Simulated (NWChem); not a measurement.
|  | SMILES | formula | geometry optimised at |
|---|---|---|---|
| A | [O]=[Ca] | CaO | PBE-D3(BJ)/def2-SVP |
| B | [Ga][F] | GaF, singlet | PBE0/def2-SVP |
| C | N=C=O | CHNO | B3LYP/6-31G* (spherical d) |
| D | [Si]=S | SiS, singlet | PBE0/def2-SVP |

Problem. Rank by lowest singlet excitation energy, lowest first, as NWChem gives it at PBE/def2-SVPD, TDA.

Solution. A (1.56 eV), D (4.10 eV), B (5.77 eV), C (6.45 eV)
